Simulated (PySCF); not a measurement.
## The 38-electron isoelectronic series, non-relativistic

Calculated with PySCF 2.14 from differences of total energies of unrestricted determinants, without spin-orbit coupling. Each ion has its own even-tempered basis scaled to its charge (18s12p9d4f3g for the first); frozen: [Ar] 3d10. Ionisation energies in eV.

```tsv
ion	configuration	UHF	LDA	PBE	PBE0	r2SCAN	MP2 (outer shells)	NIST (with spin-orbit, Breit and QED)
Sm²⁴⁺	[Kr] 4d2 (3F)	782.10	783.27	783.38	783.45	783.46	782.17	782 ± 4 (t)
Dy²⁸⁺	[Kr] 4d2 (3F)	1012.1	1013.3	1013.4	1013.5	1013.5	1011.9	1014 ± 4 (t)
Yb³²⁺	[Kr] 4d2 (3F)	1269.8	1271.2	1271.3	1271.3	1271.3	1269.6	1275 ± 4 (t)
W³⁶⁺	[Kr] 4d2 (3F)	1555.3	1556.8	1557.0	1557.0	1556.9	1555.0	1569.1 ± 1.5 (s)
Pt⁴⁰⁺	[Kr] 4d2 (3F)	1868.4	1869.9	1870.1	1870.1	1869.9	1867.9	1883 ± 4 (t)
Pb⁴⁴⁺	[Kr] 4d2 (3F)	2208.8	2210.5	2210.6	2210.6	2210.4	2208.3	2230 ± 4 (t)
Ra⁵⁰⁺	[Kr] 4d2 (3F)	2770.8	2772.5	2772.7	2772.7	2772.4	2770.1	2806 ± 4 (t)
U⁵⁴⁺	[Kr] 4d2 (3F)	3179.5	3181.4	3181.6	3181.5	3181.2	3178.7	3228 ± 5 (t)
Pu⁵⁶⁺	[Kr] 4d2 (3F)	3394.1	3396.0	3396.2	3396.1	3395.8	3393.3	3449 ± 5 (t)
Cf⁶⁰⁺	[Kr] 4d2 (3F)	3843.6	3845.6	3845.8	3845.7	3845.3	3842.7	3915 ± 10 (t)
Fm⁶²⁺	[Kr] 4d2 (3F)	4078.5	4080.5	4080.7	4080.6	4080.2	4077.5	4160 ± 15 (t)
Rf⁶⁶⁺	[Kr] 4d2 (3F)	4568.4	4570.4	4570.7	4570.6	4570.2	4567.3	4670 ± 40 (t)
Hs⁷⁰⁺	[Kr] 4d2 (3F)	5085.9	5088.0	5088.2	5088.1	5087.7	5084.8	5220 ± 60 (t)
```

(1) Interpolate the row of At⁴⁷⁺.

Each ion has its own basis, so a series isn't perfectly smooth.

NIST values marked (s) are semi-empirical, (t) theoretical. Open shells are high-spin determinants of the terms that Hund's rules give.

All relativistic terms are absent from the calculated values; where these lie close to NIST, scalar and spin-orbit shifts of opposite sign can cancel.

## Answers

(1) configuration [Kr] 4d2 (3F); UHF 2482.1; LDA 2483.8; PBE 2484.0; PBE0 2484.0; r2SCAN 2483.8; MP2 (outer shells) 2481.5; NIST (with spin-orbit, Breit and QED) 2510 ± 4 (t).
